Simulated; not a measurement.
The mean radii <r> (bohr) of the occupied orbitals of an atom or ion are listed with their occupations. Calculated with a radial shooting solver on a logarithmic mesh with Libxc functionals: Dirac Kohn-Sham, exchange-only PBE, spin-unpolarised, spherical densities, finite nucleus; Fermi nuclear charge, rms radius of each element as measured or else 0.836 A^(1/3) + 0.57 fm.

orbital  occ.      <r>
1s1/2       2  0.01388
2s1/2       2  0.05750
2p1/2       2  0.04660
2p3/2       4  0.05669
3s1/2       2   0.1497
3p1/2       2   0.1406
3p3/2       4   0.1588
3d3/2       4   0.1370
3d5/2       6   0.1424
4s1/2       2   0.3258
4p1/2       2   0.3243
4p3/2       4   0.3605
4d3/2       4   0.3579
4d5/2       6   0.3689
4f5/2       6   0.3597
4f7/2       8   0.3652
5s1/2       2   0.6831
5p1/2       2   0.7118
5p3/2       4   0.7912
5d3/2       4   0.8921
5d5/2       6   0.9207
6s1/2       2    1.513
6p1/2       2    1.694
6p3/2       4    1.927
7s1/2       2    3.842
5f5/2       2    1.556

Name the element and its charge. Open shells, if any, fill j = l - 1/2 first.

Answer. Z = 91, protactinium, charge +1: Pa+ in [Rn] 5f2 7s2. The 1s radius gives Z: for a bare nucleus <r> = (2 gamma + 1)/(2Z) with gamma = sqrt(1 - (Z/c)^2), 0.01371 bohr for Z = 91, and screening makes it slightly larger (0.01388 here). The occupations add up to 90, and the charge is Z minus that.

Cost: the run behind this took 0.21 s (wall time) on one thread (processor not recorded).
